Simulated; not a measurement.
Reactions of CH5FOSSi (`C[Si](O)(F)S`).

Gas-phase electronic energies from the program, PBE0-D4/def2-TZVP geometries. CCSD(T)/CBS adds triple-zeta CCSD(T) − MP2 to the extrapolated MP2 energy (def2 sets, frozen cores). This one scheme is used for every species. Functionals use def2-TZVPP. def2 core potentials past Kr. For Sn outer-core shells are correlated without core-valence functions, which leaves a few kJ/mol of doubt a bond. One conformer a species, not always the lowest. Close contacts that the SMILES don't draw, and that count in the energies: S···Al 2.50 Å in `C[Si](O)([AlH2])S`.

```
                                                                     reaction  CCSD(T)/CBS(def2) (eV)
                                             `C[Si](O)(F)S` → `OF` + `C[Si]S`                       ?
                                              `C[Si](O)(F)S` → `OC(F)[SiH2]S`                    4.41
                                `C[Si](O)(F)S` + `BO` → `BO[Si](C)(F)S` + H₂O                    0.05
                        `C[Si](O)(F)S` + `[AlH3]` → `C[Si](O)([AlH2])S` + H–F                    1.49
                                     `C[Si](O)(F)S` + H₂ → `C[SiH](F)S` + H₂O                    0.93
                                 `C[Si](O)(F)S` + HCl → `C[Si](O)(S)Cl` + H–F                       ?
                `C[Si](O)(F)S` + `C[SiH](N)N` → `C[Si](N)(O)F` + `C[SiH](N)S`                   -0.16
`C[Si](O)(F)S` + `[NH2][SnH]([F])[Cl]` → `C[NH][SnH]([F])[Cl]` + `O[SiH](F)S`                    0.95
                                  `C[Si](O)(F)S` + H₂O → `C[Si](O)(O)F` + H₂S                       ?
          `C[Si](O)(F)S` + `OB[CH2][AlH2]` → `O[Si](O)(F)S` + `CB[CH2][AlH2]`                    0.23
```

Question: Fill in the missing values. (Estimate.)

Answer: The calculation gave: `C[Si](O)(F)S` → `OF` + `C[Si]S`: +8.83 eV; `C[Si](O)(F)S` + HCl → `C[Si](O)(S)Cl` + H–F: +0.39 eV; `C[Si](O)(F)S` + H₂O → `C[Si](O)(O)F` + H₂S: -0.59 eV.

Largest T1 diagnostic: 0.014, for `C[Si]S`.

Wall-clock times of runs on species here (2 to 12 atoms): PBE0-D4/def2-TZVPP single point (25 runs), 0.05 to 6.5 s each on 2 to 4 threads, plus one NVIDIA H100 GPU for one of the runs; PBE0-D4/def2-TZVP vibrational analysis (21 runs), 0.15 s to 3.7 min each on 2 to 4 threads, plus one NVIDIA H100 GPU for one of the runs. They ran on various AMD EPYC, Arm Neoverse and Intel Xeon processors (where recorded). Some hosts and some GPUs were shared, so the times are rough. The program was a development build.
